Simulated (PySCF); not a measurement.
Isomers of C4H9NSi, mass 99.050 u with the commonest isotopes. Method used: PySCF, PBE0-D3(BJ)/def2-SVP geometry optimisation, gas phase. One conformer each, none proved a minimum here; rigid rotors.

Question: Order these by rotational constant C, smallest first.
A. Si(CN)Me3 (`C[Si](C)(C)C#N`)
B. `[CH2:1]=[N:2][SiH:3]1[CH2:4][CH2:5][CH2:6]1` with C1–N2–Si3–C4 133°, N2–Si3–C4–C5 133°, Si3–C4–C5–C6 -22°, C4–C5–C6–Si3 22°, N2–Si3–C6–C5 -132°
C. `[CH2:1]=[N:2][SiH2:3][CH:4]1[CH2:5][CH2:6]1` with C1–N2–Si3–C4 -119°, N2–Si3–C4–C5 85°

Answer: C (1411 MHz), B (1591 MHz), A (1975 MHz).

Question: Order these by dipole moment, largest first.
A. `[CH2:1]=[N:2][SiH:3]1[CH2:4][CH2:5][CH2:6]1` with C1–N2–Si3–C4 133°, N2–Si3–C4–C5 133°, Si3–C4–C5–C6 -22°, C4–C5–C6–Si3 22°, N2–Si3–C6–C5 -132°
B. `[CH2:1]=[N:2][SiH2:3][CH:4]1[CH2:5][CH2:6]1` with C1–N2–Si3–C4 -119°, N2–Si3–C4–C5 85°
C. Si(CN)Me3 (`C[Si](C)(C#N)C`)

Answer: C (4.21 D), B (1.19 D), A (0.94 D).

Question: Order these by rotational constant A, largest first.
A. `[CH2:1]=[N:2][SiH:3]1[CH2:4][CH2:5][CH2:6]1` with C1–N2–Si3–C4 133°, N2–Si3–C4–C5 133°, Si3–C4–C5–C6 -22°, C4–C5–C6–Si3 22°, N2–Si3–C6–C5 -132°
B. Si(CN)Me3, `C[Si](C)(C)C#N`
C. `[CH2:1]=[N:2][SiH2:3][CH:4]1[CH2:5][CH2:6]1` with C1–N2–Si3–C4 -119°, N2–Si3–C4–C5 85°

Answer: A (7577 MHz), C (6894 MHz), B (3091 MHz).

```
        SMILES  point group  Ia (u·Å²)  Ib (u·Å²)  Ic (u·Å²)      κ  μa (D)  μb (D)  μc (D)
C=N[SiH2]C1CC1           C1      73.31     322.89     358.28  -0.94    0.34    0.77    0.85
 C=N[SiH]1CCC1            –      66.70     288.81     317.67  -0.95    0.54    0.04    0.77
C[Si](C)(C)C#N            –     163.49     255.70     255.86  -1.00    4.21    0.00    0.00
```

Run times: 3 timed runs behind this (PBE0-D3(BJ)/def2-SVP geometry optimisation; inputs of 15 atoms) took 28 s to 2.5 min of wall time each, on one thread of Arm Neoverse V1 or Intel Xeon 6975P-C (where recorded). Some hosts were shared with other jobs, which can slow a run.
